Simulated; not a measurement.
Two structures of C3H7ClMg, closed shell, reached by relaxing down either side of one saddle point (PBE0-D4/def2-TZVP). Energies are electronic, without zero-point energy. Computed with an electronic-structure code (basis: def2-TZVPP and def2-QZVPP); correlated methods freeze the cores. The outer core shell of Li, Na, Mg and K is correlated. The def2 sets are not built for correlating such inner shells, so the correlated values are less sure here. Extrapolation: Hartree–Fock as exp(−7.88 √X), correlation as X^−2.97. First:

Mg1  (-0.750, -0.009, 1.974)
C2  (0.204, 0.347, 0.136)
C3  (-0.779, 0.649, -0.992)
C4  (1.153, -0.781, -0.263)
H5  (0.623, -1.726, -0.423)
Cl6  (-1.746, -0.385, 3.896)
H7  (0.810, 1.250, 0.301)
H8  (-1.439, -0.201, -1.200)
H9  (-0.252, 0.868, -1.932)
H10  (-1.419, 1.510, -0.777)
H11  (1.928, -0.968, 0.486)
H12  (1.669, -0.552, -1.207)
(Å)

Second:

```
12
angstrom
Mg -0.1307 -1.2454 1.6509
C 0.4090 0.6697 -0.2750
C -0.8507 0.8659 -1.0378
C 1.2057 -0.4015 -0.3550
H 0.4624 -2.8394 1.5910
Cl -1.3912 0.3383 2.5699
H 0.6910 1.4817 0.3917
H -1.0897 0.0048 -1.6643
H -0.7580 1.7463 -1.6810
H -1.6806 1.0610 -0.3532
H 2.1462 -0.4518 0.1860
H 0.9866 -1.2295 -1.0232
```

Problem. Which bonds change from the first to the second?

Solution. C₃H₇ClMg ([CH3][CH]([CH3])[Mg][Cl]) → C₃H₇ClMg ([CH3][CH][CH2][MgH][Cl]); bonds formed: Mg1–C4, Mg1–H5; bonds broken: Mg1–C2, C4–H5.

Problem. Give the saddle point's structure and its height above each. (To be estimated.)

Solution. The calculation gives: 157.8 kJ/mol above the first and 109.5 kJ/mol above the second (CCSD(T) at an estimated basis limit (MP2 extrapolated from triple and quadruple zeta, plus CCSD(T) − MP2 in triple zeta)).
```
atom    x (Å)    y (Å)    z (Å)
 Mg1  -0.3618  -0.6547   1.5766
  C2   0.3870   0.5637  -0.0985
  C3  -0.7809   0.8331  -1.0157
  C4   1.1337  -0.6191  -0.2001
  H5   0.7538  -1.8489   0.8441
 Cl6  -1.8163  -0.4373   3.2016
  H7   0.8775   1.4183   0.3618
  H8  -1.3478  -0.0805  -1.2346
  H9  -0.4655   1.2349  -1.9869
 H10  -1.4861   1.5495  -0.5879
 H11   2.1603  -0.6418   0.1498
 H12   0.9461  -1.3175  -1.0103
```

No T1 diagnostic of these runs exceeds 0.012.

Labels in which every atom is bracketed show which atoms are joined, not bond orders.

For scale, one of the runs: CCSD(T)/def2-TZVPP, 265 basis functions (an equivalent command: `dft run in.yaml --threads 8`). The run took 68 s on 8 CPU threads (shared host), with 7.1 GiB of host memory at its peak.
